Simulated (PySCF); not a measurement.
A structure optimised at PBE-D3(BJ)/def2-SVP, used in a PySCF frequency run:

```
Mo
O 1 1.6981
F 1 1.8292 2 93.96
F 1 1.8292 2 93.96 3 120.00
F 1 1.8292 2 93.96 4 120.00
F 1 1.9181 3 86.04 2 180.00
```
Charge 0, spin multiplicity 1.

Write its SMILES, formula and point group.

[O]=[Mo]([F])([F])([F])[F], F₄MoO, C3v

This trigonal bipyramid with axial O is a local minimum at this level. The known gas-phase molecule is a square pyramid with apical O (C4v).

What are the rotational constants of the structure given (standard atomic weights)?

2.6628, 2.4020, 2.4020 GHz
